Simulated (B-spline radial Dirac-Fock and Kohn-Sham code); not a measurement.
**Electron momentum distribution of Ac²⁸⁺: Compton profiles**

System: Ac²⁸⁺ in the configuration [Kr] 4d10 4f14 5s1.

Input file task.json (cfg lists n, l and occupation; rrms is the nuclear radius in fm):

```json
{"items": [{
  "Z": 89,
  "q": 28,
  "cfg": [[1, 0, 2], [2, 0, 2], [2, 1, 6], [3, 0, 2], [3, 1, 6], [3, 2, 10], [4, 0, 2], [4, 1, 6], [4, 2, 10], [4, 3, 14], [5, 0, 1]],
  "A": 227,
  "rrms": 5.6697,
  "do": ["scatter"],
  "s": [0.0, 0.05, 0.1, 0.15, 0.2, 0.25, 0.3, 0.35, 0.4, 0.45, 0.5, 0.6, 0.7, 0.8, 0.9, 1.0, 1.1, 1.2, 1.4, 1.6, 1.8, 2.0, 2.5, 3.0, 3.5, 4.0, 5.0, 6.0],
  "pz": [0, 0.1, 0.2, 0.3, 0.4, 0.5, 0.6, 0.8, 1.0, 1.2, 1.4, 1.6, 1.8, 2.0, 2.5, 3.0, 4.0, 5.0, 7.0, 10.0, 15.0, 20.0, 30.0, 40.0, 60.0, 100.0],
  "hv_scatter": [1000, 2000, 8047.8, 10000, 50000, 100000, 200000, 1000000]
}]}
```

Command: `python xray_run.py task.json out`

Method: the impulse approximation on configuration-average Dirac-Fock orbitals. Computed with a radial finite-basis atomic code. pz is in atomic units of momentum; subshell profiles are per electron, for a selection of subshells; open shells are spread over both j values by their weights.

```
 pz   J total  J 1s1/2   J 4f5/2   J 4f7/2   J 5s1/2
  0     3.003  0.00782    0.0481    0.0487     0.214
0.3     2.996  0.00782    0.0481    0.0487     0.209
0.4     2.991  0.00782    0.0481    0.0487     0.205
0.5     2.984  0.00782    0.0481    0.0487     0.200
0.6     2.976  0.00782    0.0481    0.0487     0.194
0.8     2.955  0.00782    0.0481    0.0487     0.180
  1     2.931  0.00782    0.0481    0.0487     0.163
1.2     2.903  0.00782    0.0481    0.0487     0.145
1.4     2.873  0.00782    0.0481    0.0487     0.127
1.6     2.841  0.00782    0.0481    0.0487     0.109
1.8     2.809  0.00781    0.0481    0.0487    0.0918
  2     2.776  0.00781    0.0481    0.0487    0.0766
2.5     2.695  0.00781    0.0481    0.0487    0.0485
  3     2.614  0.00780    0.0480    0.0486    0.0343
  4     2.431  0.00778    0.0474    0.0480    0.0292
  5     2.199  0.00776    0.0458    0.0462    0.0264
  7     1.656  0.00771    0.0381    0.0381   0.00948
 10     1.015  0.00759    0.0220    0.0217   0.00400
 15    0.5060  0.00732   0.00620   0.00595   0.00148
 20    0.2873  0.00696   0.00158   0.00149  0.000398
 30    0.1148  0.00607  0.000120  0.000108  0.000253
 40   0.05482  0.00509  1.28e-05  1.10e-05  5.89e-05
 60   0.01796  0.00329    < 1e-6    < 1e-6  1.17e-05
100  0.004164  0.00123    < 1e-6    < 1e-6  6.54e-06
```

J(0) = 3.003. The 4f7/2 subshell gives the largest part, 13 %.

Mean momentum ⟨p⟩ by subshell (a.u.): 1s1/2 105, 2s1/2 37.2, 2p1/2 48.4, 2p3/2 39.8, 3s1/2 18.6, 3p1/2 22.1, 3p3/2 19.5, 3d3/2 23.5, 3d5/2 22.6, 4s1/2 9.93, 4p1/2 11.2, 4p3/2 10.2, 4d3/2 11.4, 4d5/2 11.1, 4f5/2 12.2, 4f7/2 12.0, 5s1/2 5.72.
